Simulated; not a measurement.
Consider the substitution at a C–Si bond: `C[SiH2][GeH2][OH]` + `[CH3][GeH]([SH])[Cl]` → `C[S][GeH]([CH3])[Cl]` + `[OH][GeH2][SiH3]`.

Calculated with an electronic-structure code (gas phase, PBE0-D4/def2-TZVP geometries, no zero-point term in ΔE). CCSD(T)/CBS adds triple-zeta CCSD(T) − MP2 to the extrapolated MP2 energy (def2 sets, frozen cores). Functionals use def2-TZVPP. B3LYP here is the variant with VWN-RPA as its local correlation; programs differ in this. HSE06 is defined as in plane-wave codes. For Ge outer-core shells are correlated without core-valence functions, which leaves a few kJ/mol of doubt a bond. Scalar relativity is left out up to krypton. One conformer a species, not always the lowest.

```csv
level,ΔE (kcal/mol),difference from CCSD(T)/CBS
LDA (SPW92),14.5,0.5
PBE-D4,13.8,-0.2
revPBE-D4,13.1,-0.9
r2SCAN-D4,14.7,0.7
B97M-V,14.8,0.8
B3LYP-D4,13.8,-0.2
r2SCANh-D4,14.7,0.7
r2SCAN0-D4,14.8,0.8
HSE06-D4,14.2,0.2
BHLYP-D4,14.0,0.0
CAM-B3LYP-D4,14.3,0.3
ωB97X-V,13.8,-0.2
ωB97M-V,14.6,0.6
B2PLYP,14.2,0.2
PBE-QIDH,14.5,0.5
PBE,14.0,0.0
revPBE,13.9,-0.1
BLYP,13.8,-0.2
r2SCAN,14.7,0.7
PBE0,14.3,0.3
B3LYP,14.1,0.1
r2SCANh,14.8,0.8
HSE06,14.3,0.3
BHLYP,14.3,0.3
LC-ωPBE,14.8,0.8
RPA@PBE/def2-TZVPP,13.3,-0.7
HF/def2-SVP,14.6,0.6
MP2/def2-SVP,14.4,0.4
CCSD/def2-SVP,14.1,0.1
CCSD(T)/def2-SVP,13.9,-0.1
MP2/def2-TZVPP,14.4,0.4
SCS-MP2/def2-TZVPP,13.8,-0.2
CCSD/def2-TZVPP,14.4,0.4
CCSD(T)/def2-TZVPP,14.2,0.2
HF/def2-QZVPP,13.6,-0.4
MP2/def2-QZVPP,14.3,0.3
SCS-MP2/def2-QZVPP,13.7,-0.3
HF/CBS(def2),13.6,-0.4
MP2/CBS(def2),14.2,0.2
CCSD/CBS(def2),14.2,0.2
CCSD(T)/CBS,14.0,0
```

Problem. What do rigid-rotor, harmonic-oscillator terms from PBE0-D4/def2-TZVP frequencies (298.15 K, 1 bar) make of the CCSD(T)/CBS value? (An estimate is asked.)

Solution. The calculation gave: ΔZPE = +0.1 kcal/mol, ΔH = +14.2 kcal/mol, ΔS = 5 J/(mol·K), ΔG = +13.8 kcal/mol. Modes under 50 cm⁻¹ make the entropy rough.

Largest T1 diagnostic among the species: 0.012.

Leaving LDA and LC-ωPBE aside and taking each functional with its dispersion term where it has one, the values spread over 1.7 kcal/mol, from revPBE-D4 to B97M-V.

CCSD(T)/CBS has its own doubt, a few kJ/mol and more with outer-core shells, so smaller differences from it don't rank the levels.

Wall-clock times of runs on species here (9 to 12 atoms): HSE06-D4/def2-TZVPP single point, 2.2 s on 2 threads; LC-wPBE/def2-TZVPP single point (3 runs), 4.2 to 9 s each on 2 to 4 threads, plus one NVIDIA H100 GPU for one of the runs; wB97X-V/def2-TZVPP single point (4 runs), 4.7 to 20 s each on 2 to 4 threads, plus one NVIDIA H100 GPU for one of the runs; CCSD(T)/def2-QZVPP single point, 5.9 min on one NVIDIA H100 GPU, with 3 threads. They ran on AMD EPYC 7R13 or Intel Xeon at 2.5 GHz (where recorded). Some hosts and some GPUs were shared with other jobs. The program was a development build.
